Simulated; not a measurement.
Gas-phase electronic energies from the program, PBE0-D4/def2-TZVP geometries. CBS: MP2 limit from def2 TZ/QZ plus the TZ coupled-cluster correction, frozen cores. This one scheme is used for every species. DFT in def2-TZVPP. Each species was taken in one conformer, which may not be the lowest.

Reaction (ligand exchange at the Si–C bond): `NC[SiH](N)N` + NH₃ → `N[SiH](N)N` + CH₃NH₂

```csv
level,ΔE (kJ/mol)
PBE,-74.6
BLYP,-82.5
HF/def2-SVP,-92.4
CCSD/def2-TZVPP,-83.0
```

(1) What does CCSD(T)/CBS give? (Estimate.)

Largest T1 diagnostic among the species: 0.010.

Answers

(1) The program gave: -80.3 kJ/mol. The listed levels differ from it by 5.7, -2.2, -12.1, -2.7 kJ/mol.

From r2SCAN to r2SCAN0 (25 % exact exchange), in def2-TZVPP and without D4, ΔE moves by −3.2 kJ/mol. In def2-TZVPP, CCSD(T) changes the Hartree–Fock value by +18.3 kJ/mol (the triples alone add +2.8 kJ/mol) and MP2 changes it by +16.2 kJ/mol. Leaving LDA and LC-ωPBE aside and taking each functional with its dispersion term where it has one, the values, not all of them listed here, spread over 17.1 kJ/mol, from BHLYP-D4 to revPBE-D4.

CCSD(T)/CBS has its own doubt, a few kJ/mol and more with outer-core shells, so smaller differences from it don't rank the levels.

Wall-clock times of runs on species here (4 to 14 atoms): revPBE-D4/def2-TZVPP single point (4 runs), 0.56 to 2.5 s each; PBE0-D4/def2-TZVP vibrational analysis (4 runs), 7.5 s to 3.5 min each. They ran on 2 to 4 threads of AMD EPYC 7R13 or Arm Neoverse V1 (where recorded). Some hosts were shared with other jobs. The program was a development build.
